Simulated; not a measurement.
Total energies of `[CH3][AlH][CH2]S`.

Cartesian coordinates in Å:
```
C 0.813 1.663 0.493
Al 0.567 -0.265 0.302
C -0.565 -0.955 -1.140
S -1.829 -0.972 0.220
H 0.810 1.970 1.542
H 1.776 1.975 0.073
H 0.034 2.229 -0.025
H 1.298 -1.355 1.201
H -0.946 -0.229 -1.858
H -0.511 -1.936 -1.605
H -1.446 -2.124 0.797
```

Total charge 0; spin multiplicity 1. Geometry: relaxed with PBE0-D4/def2-TZVP. It is one conformer, not always the lowest. Basis def2-TZVPP.

RPA on PBE orbitals: Hartree–Fock energy of these orbitals -719.26218 Eh, correlation -1.08651 Eh (frozen core).

```tsv
functional	energy without D4 (Eh)	D4 term (kJ/mol)
PBE	-720.67169	-21.6
revPBE	-720.94922	-62.3
BLYP	-721.04574	-46.8
r2SCAN	-720.99490	-5.3
PBE0	-720.74466	-18.3
r2SCANh	-720.98840	-5.7
CAM-B3LYP	-721.06388	-18.7
LC-ωPBE	-720.85539	–
ωB97X-V	-720.97685	–
ωB97M-V	-721.00661	–
```

Q: Give the same for LDA (SPW92), B97M-V, B3LYP, r2SCAN0, HSE06 (plane-wave form), BHLYP, B2PLYP, PBE-QIDH. (Best estimate.)

A: The calculation gave: 
```
             functional  energy without D4 (Eh)  D4 term (kJ/mol)
            LDA (SPW92)              -717.89624                 –
                 B97M-V              -720.94700                 –
                  B3LYP              -721.14774             -34.8
                r2SCAN0              -720.97953              -6.3
HSE06 (plane-wave form)              -720.72583             -17.2
                  BHLYP              -721.04351             -28.0
                 B2PLYP              -720.77407                 –
               PBE-QIDH              -720.56041                 –
```

B3LYP takes the VWN-RPA correlation (the form of Gaussian; ORCA's B3LYP/G). HSE06 is the plane-wave form, built on full-range PBE exchange. The double hybrids freeze the cores in their second-order part.

LC-ωPBE has ω = 0.4 bohr⁻¹.

Wall-clock times of runs on this molecule (11 atoms): LC-wPBE/def2-TZVPP single point, 4.4 s; PBE0-D4/def2-TZVPP single point, 5 s; wB97X-V/def2-TZVPP single point, 14 s; wB97M-V/def2-TZVPP single point, 18 s; PBE0-D4/def2-TZVP relaxation, 55 s; PBE0-D4/def2-TZVP vibrational analysis, 3.6 min. They ran on 2 threads of Arm Neoverse V1. The hosts were shared, so the times are rough. The program was a development build.
